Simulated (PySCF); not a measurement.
Species: C5H14OSi2.
Z-matrix (Å and degrees, PBE0-D3(BJ)/def2-SVP geometry), rows numbered from 1:
```
C 
C   1  1.3366
C   2  1.4905  1  125.79
Si  3  1.8944  2  111.99  1  -105.09
C   4  1.8714  3  110.50  2   -57.37
C   4  1.8688  3  110.12  2   179.03
O   4  1.6658  3  108.46  2    61.31
Si  7  1.6507  4  149.93  3   -29.92
H   1  1.0948  2  121.49  3    -3.08
H   1  1.0928  2  121.39  3   177.30
H   2  1.0980  1  118.09  3  -177.14
H   3  1.1050  2  111.02  1   134.91
H   3  1.1032  2  111.07  1    15.75
H   5  1.1010  4  110.97  3    58.27
H   5  1.1016  4  111.40  3   -62.31
H   5  1.1011  4  110.48  3   177.72
H   6  1.1015  4  111.02  3    61.45
H   6  1.1010  4  110.84  3   -58.75
H   6  1.1010  4  110.81  3  -178.45
H   8  1.4933  7  108.01  4  -173.52
H   8  1.4940  7  111.43  4   -54.14
H   8  1.4944  7  111.03  4    67.75
```

Computed, not measured: PBE0-D3(BJ)/def2-SVP geometry optimisation, gas phase (PySCF 2.14.0).

Masses are those of the commonest isotopes; rigid-rotor values at the optimised geometry. The values belong to one conformer with, in the numbering `[CH2:1]=[CH:2][CH2:3][Si:4]([CH3:5])([CH3:6])[O:7][SiH3:8]`, C1–C2–C3–Si4 -105°, C2–C3–Si4–C5 -57°, C3–Si4–O7–Si8 -30°.

**Question.** What are A, B and C (MHz)?

**Answer.** Ia = 357.45, Ib = 433.98, Ic = 615.58 u·Å²; 505379 MHz·u·Å²/I gives A = 1414, B = 1165, C = 821.0 MHz.

**Question.** Classify the top.

**Answer.** An asymmetric top. Ray's parameter κ = (2B − A − C)/(A − C) = 0.159; −1 is the prolate and +1 the oblate limit.

**Question.** Is it planar, by Δ = Ic − Ia − Ib?

**Answer.** Not planar: Δ = Ic − Ia − Ib = -175.86 u·Å². For a rigid frame Δ = −2 Σ m c², so Σ m c² = 87.93 u·Å² lies off the ab plane: 29.76 from hydrogen and 58.17 from heavier atoms. The atom farthest from that plane is 2.40 Å away.

**Question.** Give the other two planar moments, Paa and Pbb, and the rms extents of the mass along the axes.

**Answer.** Paa = Σ m a² = (Ib + Ic − Ia)/2 = 346.05 and Pbb = Σ m b² = (Ia + Ic − Ib)/2 = 269.52 u·Å². With the mass M = 146.06 u, the rms extents √(P/M) along a, b and c are 1.54, 1.36, 0.78 Å.

**Question.** Where do the levels up to J = 5 lie, in K?

**Answer.** Above 0(0,0), as E/k:
J = 1: 1(0,1) 0.095, 1(1,1) 0.107, 1(1,0) 0.124
J = 2: 2(0,2) 0.277, 2(1,2) 0.281, 2(1,1) 0.331, 2(2,1) 0.367, 2(2,0) 0.376
J = 3: 3(0,3) 0.537, 3(1,3) 0.538, 3(1,2) 0.633, 3(2,2) 0.653, 3(2,1) 0.688, 3(3,1) 0.758, 3(3,0) 0.762
J = 4: 4(0,4) 0.874, 4(1,4) 0.874, 4(1,3) 1.019, 4(2,3) 1.026, 4(2,2) 1.104, 4(3,2) 1.151, 4(3,1) 1.172, 4(4,1) 1.284, 4(4,0) 1.285
J = 5: 5(0,5) 1.290, 5(1,5) 1.290, 5(1,4) 1.481, 5(2,4) 1.483, 5(2,3) 1.613, 5(3,3) 1.638, 5(3,2) 1.693, 5(4,2) 1.780, 5(4,1) 1.789, 5(5,1) 1.944, 5(5,0) 1.945
Those of J = 1 are B + C, A + C and A + B.

**Question.** Which lines would a microwave search look for?

**Answer.** The dipole components are |μa| = 1.03 D, |μb| = 0.79 D, |μc| = 0.09 D. The squared components, which scale the intensities, stand as 1.00 : 0.59 : 0.01 (a : b : c). Some lines, for components of 0.1 D or more:

```tsv
type	branch	J(Ka,Kc)	MHz	lower level (cm⁻¹)
b	Q	3(3,0) ← 3(2,1)	1549	0.478
b	Q	4(2,2) ← 4(1,3)	1773	0.708
b	Q	3(3,1) ← 3(2,2)	2204	0.454
b	R	2(2,1) ← 1(1,0)	5062	0.086
a	R	3(0,3) ← 2(0,2)	5413	0.192
b	R	3(1,2) ← 2(2,1)	5548	0.255
b	R	4(1,4) ← 3(0,3)	7035	0.373
a	R	4(3,2) ← 3(3,1)	8186	0.527
b	R	4(3,2) ← 3(2,1)	9657	0.478
b	R	4(4,1) ← 3(3,0)	10872	0.530
```

**Question.** Estimate the classical rotational partition function at 10 K, 25 K and 298.15 K.

**Answer.** Point group C1, symmetry number σ = 1; q = (√π/σ)·√((kT/h)³/(ABC)), k/h = 20836.6 MHz/K: 4590 at 10 K, 18100 at 25 K, 747000 at 298.15 K.

Stationary, but not proved a minimum. No vibrational averaging or centrifugal distortion is included, and the geometry carries the error of its method. A rigid rotor knows nothing of internal rotation, which can split or shift real lines.

Time and hardware: the PBE0-D3(BJ)/def2-SVP geometry optimisation behind this (22 atoms in its input) needed 6.8 min (wall time) on one thread of Arm Neoverse N1, with a peak memory of 0.83 GiB. The host was shared with other jobs, which can slow a run.
